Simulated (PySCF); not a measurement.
# Vertical excitation energies

(OMe)3Hf-O-SiH3, C3H12HfO4Si (singlet state).
Bonds: Hf1–O2, Hf1–O4, Hf1–O6, Hf1–O8, O2–C3, O4–C5, O6–C7, O8–Si9. Hydrogens: H10, H11, H12 on C3; H13, H14, H15 on C5; H16, H17, H18 on C7; H19, H20, H21 on Si9.

Computed with TDDFT CAM-B3LYP/def2-SVPD, vertical, gas phase, core orbitals frozen in the response, def2 core potentials past Kr in PySCF 2.14.0, density-fitted response routines. Geometry: PBE0-D3(BJ)/def2-SVP; no solvent, vibrations or thermal averaging. Spin–orbit coupling is left out.

```tsv
state	E (eV)	E (kJ/mol)	λ (nm)	f	main configurations (H = HOMO, L = LUMO)
S1	6.80	656	182.4	0.0000	H→L (83%)
S2	6.93	669	178.9	0.0005	H-2/H-1→L (≥80%)
S3	6.94	669	178.7	0.0006	H-2/H-1→L (≥80%)
S4	7.25	700	170.9	0.0019	H-3→L (69%), H-2/H-1→L+2 (≥10%), H-2/H-1→L+3 (≥9%)
S5	7.31	706	169.5	0.0022	H-4→L (40%), H-5→L (18%), H→L+2 (11%)
S6	7.32	706	169.4	0.0024	H-5→L (40%), H-4→L (18%), H→L+3 (12%)
S7	7.48	722	165.7	0.0000	H-6→L (32%), H-2/H-1→L+1 (≥18%), H→L+2 (11%)
S8	7.49	723	165.6	0.0003	H-7→L (32%), H→L+3 (15%)
S9	7.59	732	163.3	0.0006	H→L+1 (42%), H→L+10 (11%)
S10	7.67	740	161.6	0.0003	H-2/H-1→L+1 (≥22%), H→L+3 (11%)
```

Triplets, Tamm–Dancoff:

```tsv
state	E (eV)	λ (nm)	main configurations (H = HOMO, L = LUMO)
T1	6.69	185.4	H→L (80%)
T2	6.78	182.8	H-2/H-1→L (≥73%)
T3	6.79	182.7	H-2/H-1→L (≥72%)
```

The lowest singlet comes at 182 nm (656 kJ/mol) in the vacuum ultraviolet; it is dark (f under 0.0005); its leading configuration is HOMO→LUMO (83%). The most intense listed level is S5/S6 at 7.31 eV (170 nm, f = 0.0046 summed), 0.51 eV above S1. S2/S3, S5/S6 and S7/S8 lie within about 0.01 eV of each other in each set. For S1 the Löwdin share of hafnium is at most 6% in HOMO and 42% in LUMO. Orbital energies (eV): HOMO-3 -9.72, HOMO-2 -9.36, HOMO-1 -9.35, HOMO -9.20, LUMO 0.50, LUMO+1 1.15, LUMO+2 1.17. The listed states span 0.88 eV, and the widest gap between neighbours is 0.31 eV (S3 to S4). Orbitals of the list HOMO-3 to LUMO+2 that lie within 0.01 eV of each other are written together with a slash and their weights summed (≥ marks a lower bound); for degenerate orbitals outside that list single weights are arbitrary. Singlets were solved by full linear response, triplets in the Tamm–Dancoff approximation.

Run time: the TDDFT CAM-B3LYP/def2-SVPD run behind this (21 atoms in its input) needed 3.2 min on one thread of Arm Neoverse V2, with a peak memory of 1.9 GiB. The host was shared, so the time is rough.
